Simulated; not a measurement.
CuC2N2F2⁻, that is [Cu(CN)2F2]2- with one electron fewer. The state is a triplet with charge -1. Geometry B3LYP-D4/def2-SVPD, that of the charge -2 doublet; atoms count from 1.

Cartesian coordinates in Å:
```
Cu 0.554 0.103 0.233
C -1.172 -0.512 1.124
N -2.143 -0.926 1.627
C -0.142 0.267 -1.675
N -0.554 0.423 -2.759
F 2.310 -0.536 -0.279
F 1.146 1.181 1.730
```

At PBE0-D4/def2-TZVPD a singlet of charge -1 lies 0.41 eV below the triplet at the same geometry.

Question: Estimate the Mulliken populations from the PBE0/def2-TZVPD orbitals of the program.

Answer: 
| atom | charge (e) | spin (α − β) | d electrons |
| --- | --- | --- | --- |
| Cu1 | -0.26 | 0.79 | 9.20 |
| C2 | 0.50 | 0.29 | – |
| N3 | -0.38 | 0.01 | – |
| C4 | 0.50 | 0.29 | – |
| N5 | -0.38 | 0.01 | – |
| F6 | -0.49 | 0.30 | – |
| F7 | -0.49 | 0.30 | – |
Mulliken values depend strongly on the basis. With diffuse functions, as here, like atoms can get unlike values, and bond orders can come out too low or too high.

Question: Where does the spin sit?

Answer: Summed by element: Cu 0.79, C 0.58, N 0.03, F 0.60, of 2 unpaired in all. Largest on single atoms: Cu1 0.79, F7 0.30, F6 0.30.

Question: And the Mayer bond orders between heavy atoms (over 0.3)?

Answer: Cu1–C2 0.45 (2.04 Å); Cu1–C4 0.45 (2.04 Å); Cu1–F6 0.69 (1.94 Å); Cu1–F7 0.69 (1.94 Å); C2–N3 2.35 (1.17 Å); C4–N5 2.35 (1.17 Å).
